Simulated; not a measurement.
Frontier orbitals of CH$_{4}$BNO, SMILES `BN=CO`.

| atom | x (Å) | y (Å) | z (Å) |
| --- | --- | --- | --- |
| B1 | -1.502 | -0.269 | 0.258 |
| N2 | -0.180 | 0.052 | 0.218 |
| C3 | 1.019 | 0.360 | 0.218 |
| O4 | 1.883 | 0.128 | -0.785 |
| H5 | -2.308 | 0.520 | -0.149 |
| H6 | -1.832 | -1.337 | 0.689 |
| H7 | 1.517 | 0.862 | 1.048 |
| H8 | 1.403 | -0.316 | -1.497 |

The species carries charge 0 and has multiplicity 1. All single points use the PBE0-D4/def2-TZVP geometry. It is one conformer, not always the lowest. Basis def2-TZVPP.

```tsv
functional	HOMO (eV)	LUMO (eV)	gap (eV)
PBE	-6.54	-1.12	5.42
BLYP	-6.45	-1.00	5.45
r2SCAN	-6.78	-0.85	5.93
PBE0	-7.82	-0.16	7.66
r2SCANh	-7.26	-0.45	6.81
HSE06 (plane-wave form)	-7.42	-0.54	6.88
BHLYP	-9.04	0.76	9.80
LC-ωPBE	-10.52	2.03	12.55
ωB97M-V	-10.05	1.65	11.70
```

A quarter of exact exchange (PBE0) shifts PBE's HOMO by −1.28 eV and its LUMO by +0.95 eV; full exchange at long range (ωB97M-V) shifts them by −3.51 and +2.76 eV. The gap opens from 5.42 to 11.69 eV, since occupied levels lose self-interaction and empty ones feel all the electrons. A positive LUMO is unbound and depends on the basis.

LC-ωPBE has ω = 0.4 bohr⁻¹.

Wall times of runs on this molecule (8 atoms): LC-wPBE/def2-TZVPP single point, 3.3 s; PBE0-D4/def2-TZVPP single point, 3.5 s; B97M-V/def2-TZVPP single point, 11 s; wB97M-V/def2-TZVPP single point, 14 s; PBE0-D4/def2-TZVP relaxation, 36 s; PBE0-D4/def2-TZVP vibrational analysis, 2 min. They ran on 2 threads of Arm Neoverse N1. The hosts were shared, and the program was a development build.
